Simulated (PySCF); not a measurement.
Calculated NMR parameters of COCC([SiH3])[SiH3]

| Property | Result |
| --- | --- |
| Formula | C3H12OSi2 |
| SMILES | COCC([SiH3])[SiH3] |
| InChI | InChI=1S/C3H12OSi2/c1-4-2-3(5)6/h3H,2H2,1,5-6H3 |
| Point group of the computed structure | C1 |
| Degrees of unsaturation | 0 |
| Carbon signals | 3 |
| Proton signals | 4 |

Atoms are numbered as in `[CH3:1][O:2][CH2:3][CH:4]([SiH3:5])[SiH3:6]`. Hydrogens are named by the atom that carries them.

[PySCF 2.14: coordinates at the GFN2-xTB level; σ from GIAO-PBE0/pcSseg-1; one averaged value for each set of equivalent atoms; gas phase; no relativistic terms; one conformer]

References, each an isolated molecule treated in the same way: TMS for ¹H, ¹³C, ²⁹Si; ¹⁷O against H2O.

| carbon | δC, type | δH (multiplicity) | HMBC from (2–3 bonds) | span of the C tensor (ppm) |
| --- | --- | --- | --- | --- |
| C1 | 60.3, CH3 | 3.52 (s) | H(C3) | 91 |
| C3 | 75.5, CH2 | 3.42 (d) | H(Si5)/H(Si6), H(C1), H(C4) | 80 |
| C4 | 5.8, CH | 1.04 (m) | H(Si5)/H(Si6), H(C3) | 39 |

Other nuclei:
```tsv
atoms	nucleus	environment	δ (ppm)	σ (ppm)
H(Si5)/H(Si6)	¹H	hydrogen on a silicon bonded to C	3.81	27.90
Si5/Si6	²⁹Si	silicon bonded to C, 3 H	-73.7	422.8
O2	¹⁷O	ether oxygen	43.7	292.3
```

Carbon types of the structure: 1 × CH, 1 × CH2, 1 × CH3, leaving 6 H on heteroatoms. δC 75.5: sp3 CH2 bonded to O; the inductive effect lowers its shielding. δC 60.3: methyl carbon bonded to O; the inductive effect lowers its shielding. δC 5.8: sp3 CH bonded to 2 Si; an electropositive neighbour leaves it electron-rich and shielded. δH 3.52: hydrogen on a methyl carbon bonded to O; its carbon carries O, hence the downfield position. δH 3.42: hydrogen on an sp3 CH2 bonded to O; its carbon carries O, hence the downfield position.

Shifts are as computed. Against solution values, carbons near 30 ppm lie about +3 ppm off and those near 130 ppm about +5 ppm. Of 1211 compounds with measured shifts, 218 miss one by over three times the rms of a fit or turn the order of signals round; such compounds aren't used in these exercises. Experimental scales use liquid or dissolved standards, which lie at an offset from isolated H2O (liquid H2O: subtract about 36 ppm). No couplings were computed; multiplicities are counted from neighbouring protons, with m where these are inequivalent, close in shift, in a saturated or five-membered ring or joined by F or P, and br s for small geminal =CH2 splittings.

Cost: the PBE0/pcSseg-1 NMR shielding run behind this (18 atoms in its input) took 21 s (wall time) on one thread of Arm Neoverse V2, with a peak memory of 0.85 GiB. The host was shared with other jobs, which can slow a run.
